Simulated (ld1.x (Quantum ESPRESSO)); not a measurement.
# Ir (Z = 77): PAW pseudisation with BP86, scalar-relativistic reference atom.

```
Element                 : iridium (Ir)
Generator               : ld1.x (Quantum ESPRESSO) 7.5
Type                    : PAW
Functional              : BP86
Relativity              : scalar-relativistic
Frozen core             : [Xe] 4f14
Valence charge          : 9
Reference configuration : 5d7 6s2 6p0
Partial waves           : 6s (bound): rcut 1.80, rcutus 1.95 bohr; 6s channel at 0.3 Ry: rcut 1.80, rcutus 1.95 bohr; 6p (bound, empty): rcut 2.25, rcutus 2.60 bohr; 6p channel at 5 Ry: rcut 2.25, rcutus 2.60 bohr; 5d (bound): rcut 1.35, rcutus 1.75 bohr; 5d channel at -0.1 Ry: rcut 1.35, rcutus 1.75 bohr
Local potential         : all-electron potential smoothed inside 1.35 bohr (lloc = -1)
Core correction         : Bessel-smoothed model core inside 1.40 bohr
Augmentation charge     : PSQ, inside the norm-conserving radii
```

All-electron outer shells of the reference configuration (BP86, scalar-relativistic, ld1.x):

```csv
shell,level (eV),outermost node (bohr),outermost maximum (bohr)
4f,-62.36,–,0.39
5p,-54.84,0.54,1.01
5d,-7.28,0.59,1.31
6s,-6.50,1.17,2.38
6p,-1.29,1.39,3.43
```

Q: Is a potential produced?

A: No. ld1.x (Quantum ESPRESSO) 7.5 stopped with "new_paw_hamiltonian: negative rho": the spherical valence density built from the smooth waves and the augmentation charge turned negative at some radius.

Timing: the run behind this lasted 0.69 s of wall time on one thread (processor not recorded).
